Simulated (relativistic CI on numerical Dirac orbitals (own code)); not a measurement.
# Inner-shell lines of La49+

These numbers are calculated, not measured: Dirac-Coulomb-Breit CI, KLI orbitals optimised for each configuration, a model potential for QED, valence Slater integrals scaled by 0.9 (own radial code, finite nucleus).

CI space: 1s2 2s2 2p4, 1s 2s2 2p5, 1s 2s2 2p4 3p, 1s 2s 2p6, 1s2 2s 2p5, 1s 2s 2p5 3p. Levels of other configurations are missing.

The table holds the strongest lines. The upper levels have an inner-shell vacancy. Auger decay, open to those above the ionisation limit, is not computed, and radiative decays to configurations outside the model are missing too. Absolute energies can be off by a few tenths of a per cent, and at this charge the scaling can make term splittings too narrow, so close lines can change order. LS names give the leading component, which can be well under half, for lower levels too. Brackets number the levels in order of energy.

```
 E (eV)                     Upper                 Lower   A (s⁻¹)  gA (s⁻¹)
33284.4       1s 2s 2p6 3S_1 [14]  1s2 2s 2p5 3P°_1 [9]  3.49e+15  1.05e+16
33297.0     1s 2s2 2p5 3P°_2 [10]  1s2 2s2 2p4 1D_2 [4]  2.78e+15  1.39e+16
33312.3     1s 2s2 2p5 3P°_2 [10]  1s2 2s2 2p4 3P_1 [3]  3.03e+15  1.51e+16
33313.6       1s 2s 2p6 3S_1 [14]  1s2 2s 2p5 3P°_0 [8]  2.01e+15  6.04e+15
33318.8     1s 2s2 2p5 3P°_1 [12]  1s2 2s2 2p4 3P_0 [7]  4.04e+15  1.21e+16
33327.7     1s 2s2 2p5 1P°_1 [11]  1s2 2s2 2p4 1D_2 [4]  5.10e+15  1.53e+16
33365.2       1s 2s 2p6 1S_0 [15]  1s2 2s 2p5 3P°_1 [9]  7.15e+15  7.15e+15
33695.6       1s 2s 2p6 3S_1 [14]  1s2 2s 2p5 1P°_1 [6]  2.41e+15  7.23e+15
33730.3     1s 2s2 2p5 1P°_1 [11]  1s2 2s2 2p4 1S_0 [2]  3.73e+15  1.12e+16
33739.6     1s 2s2 2p5 3P°_2 [10]  1s2 2s2 2p4 3P_2 [1]  5.86e+15  2.93e+16
33748.7       1s 2s 2p6 3S_1 [14]  1s2 2s 2p5 3P°_2 [5]  9.35e+15  2.80e+16
33763.4     1s 2s2 2p5 3P°_1 [12]  1s2 2s2 2p4 1D_2 [4]  9.88e+15  2.96e+16
33770.3     1s 2s2 2p5 1P°_1 [11]  1s2 2s2 2p4 3P_2 [1]  9.00e+15  2.70e+16
33776.4       1s 2s 2p6 1S_0 [15]  1s2 2s 2p5 1P°_1 [6]  8.91e+15  8.91e+15
33787.4     1s 2s2 2p5 3P°_0 [13]  1s2 2s2 2p4 3P_1 [3]  1.12e+16  1.12e+16
38871.3  1s 2s2 2p4 3p 3D°_3 [17]  1s2 2s2 2p4 3P_2 [1]  8.34e+14  5.84e+15
38900.6  1s 2s2 2p4 3p 3F°_3 [34]  1s2 2s2 2p4 1D_2 [4]  8.65e+14  6.05e+15
39022.1  1s 2s2 2p4 3p 3P°_2 [25]  1s2 2s2 2p4 3P_2 [1]  1.88e+15  9.40e+15
39037.2  1s 2s2 2p4 3p 3D°_3 [27]  1s2 2s2 2p4 3P_2 [1]  1.32e+15  9.21e+15
39063.6  1s 2s2 2p4 3p 3D°_3 [50]  1s2 2s2 2p4 1D_2 [4]  1.25e+15  8.73e+15
```

Timing: the calculation behind this took 0.3 s on one thread (processor not recorded).
